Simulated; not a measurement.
The numbers below are computed, except where a source is named.
Cf86+, 12 electrons, occupied as [Ne] 3s2 (the NIST ground configuration). Level of theory: scalar-relativistic Kohn-Sham, PBE, spin-polarised, spherical densities, finite nucleus; Fermi nuclear charge, rms radius 5.84 fm (estimated from 0.836 A^(1/3) + 0.57 fm) (a radial shooting solver on a logarithmic mesh with Libxc functionals).

Normalised radial functions P(r) = r R(r), r in bohr:

r,2s,2p
0.001198,1.5786,0.0677
0.00165,1.8675,0.1118
0.002254,2.1499,0.1818
0.003104,2.4006,0.2974
0.004274,2.5448,0.4819
0.005839,2.4872,0.7603
0.008042,2.0991,1.1861
0.01107,1.2510,1.7877
0.01525,-0.1131,2.5635
0.02083,-1.8126,3.4042
0.02869,-3.5132,4.1320
0.03951,-4.4987,4.3768
0.05398,-4.2444,3.8654
0.07434,-2.8736,2.6404
0.1024,-1.2857,1.2681
0.141,-0.3337,0.3750
0.1926,-0.0442,0.0601
0.2652,-0.0021,0.0037
0.3653,0.0000,0.0001

2s: eigenvalue -34538 eV, 1 radial node at r = 0.0149 bohr, <r> = 0.0514 bohr, 90 % of the charge inside 0.0804 bohr. 2p: eigenvalue -29665 eV, 0 radial nodes, <r> = 0.0486 bohr, 90 % of the charge inside 0.0794 bohr.

The calculation behind this needed 0.1 s of wall time on one thread (processor not recorded).
